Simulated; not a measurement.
Wavefunction ladder for `C[SiH]1[SiH2]CS1`

```xyz
13

C    -1.964    0.330   -0.970
Si   -0.917   -0.288    0.451
Si    1.121    0.722    0.922
C     1.858   -0.684   -0.119
S     0.457   -1.878   -0.072
H    -2.560    1.192   -0.655
H    -1.343    0.628   -1.817
H    -2.649   -0.453   -1.304
H    -1.815   -0.681    1.572
H     1.515    0.565    2.349
H     1.479    2.104    0.487
H     2.746   -1.154    0.306
H     2.073   -0.403   -1.151
```

Charge 0, multiplicity 1. All single points use the PBE0-D4/def2-TZVP geometry. Frozen core, restricted reference. CBS rows extrapolate triple and quadruple zeta; past MP2 they add the triple-zeta difference.

```tsv
basis	HF (Eh)	MP2 corr.	CCSD corr.	(T)	CCSD(T) total
def2-SVP	-1055.44088	-0.60638	-0.67708	-0.02224	-1056.14020
def2-TZVPP	-1055.87569	-0.76605	-0.83214	-0.03725	-1056.74508
def2-QZVPP	-1055.90817	-0.82226	–	–	–
CBS(def2)	-1055.91265	-0.86390	-0.92999	as TZ	-1056.87989
```

Wall times of runs on this molecule (13 atoms): PBE0-D4/def2-SVP single point, 0.9 s; CCSD(T)/def2-SVP single point, 4.4 s; PBE0-D4/def2-TZVP relaxation, 25 s; CCSD(T)/def2-TZVPP single point, 3.5 min. They ran on 4 threads of Intel Xeon 6975P-C. The hosts were shared, and the program was a development build.
